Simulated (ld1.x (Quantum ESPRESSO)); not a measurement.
## Scattering properties, TM potential for aluminium

| Property | Result |
| --- | --- |
| Element | Al |
| Generator | ld1.x (Quantum ESPRESSO) 7.5 |
| Type | norm-conserving Troullier–Martins (Kleinman–Bylander form) |
| Functional | PBE |
| Relativity | non-relativistic |
| Frozen core | [He] |
| Valence charge | 11 |
| Reference configuration | 2s2 2p6 3s1 3p2 |
| Partial waves | 2s (bound): rc 0.65 bohr; 2p (bound): rc 0.70 bohr; 3d channel at 0.05 Ry: rc 0.70 bohr |
| Local potential | the d channel |
| Core correction | none |

Occupied shells without a wave of their own: 3p, 3s. They enter only through the test configuration that unscreens the potential.

The phase is arctan(r·u′/u) with u = r·R(r), unwrapped; energies in Ry, scanned from -10 to 5 Ry. A pole is an energy at which the radial function vanishes at the test radius. The pseudo phase is shifted by a multiple of π to meet the all-electron one at the reference energy, and phase errors are pseudo minus all-electron; the curves can meet again beyond the range given. Levels narrower than the energy grid can be missing from the lists of poles.

```json
{"channel": "s", "radius (bohr)": "0.80", "reference energy (Ry)": "-8.05", "poles, all-electron": "-0.49", "poles, pseudo": "-0.58", "unbroken range about the reference energy with phases within 0.05 rad": "the whole range", "phase error 1 Ry above the reference energy (rad)": "-0.000"}
{"channel": "p", "radius (bohr)": "0.80", "reference energy (Ry)": "-5.25", "poles, all-electron": "0.20", "poles, pseudo": "0.23", "unbroken range about the reference energy with phases within 0.05 rad": "the whole range", "phase error 1 Ry above the reference energy (rad)": "+0.000"}
{"channel": "d", "radius (bohr)": "0.80", "reference energy (Ry)": "0.05", "poles, all-electron": "none", "poles, pseudo": "none", "unbroken range about the reference energy with phases within 0.05 rad": "the whole range", "phase error 1 Ry above the reference energy (rad)": "+0.000"}
```

Phases in the p channel:

```csv
E (Ry),all-electron,pseudo
-10.00,0.806,0.807
-9.52,0.732,0.734
-9.04,0.641,0.642
-8.56,0.525,0.527
-8.08,0.380,0.381
-7.60,0.199,0.200
-7.12,-0.018,-0.017
-6.64,-0.256,-0.256
-6.16,-0.492,-0.492
-5.68,-0.704,-0.704
-5.20,-0.880,-0.880
-4.72,-1.022,-1.022
-4.24,-1.134,-1.134
-3.76,-1.223,-1.223
-3.28,-1.295,-1.295
-2.80,-1.354,-1.354
-2.32,-1.404,-1.403
-1.84,-1.445,-1.444
-1.36,-1.481,-1.480
-0.88,-1.513,-1.512
-0.40,-1.540,-1.539
0.08,-1.565,-1.564
0.56,-1.587,-1.586
1.04,-1.608,-1.606
1.52,-1.627,-1.625
2.00,-1.644,-1.642
2.48,-1.661,-1.658
2.96,-1.677,-1.674
3.44,-1.691,-1.688
3.92,-1.706,-1.702
4.40,-1.720,-1.716
4.88,-1.733,-1.729
```

Time and hardware: the run behind this took 3.6 s of wall time on one thread (processor not recorded).
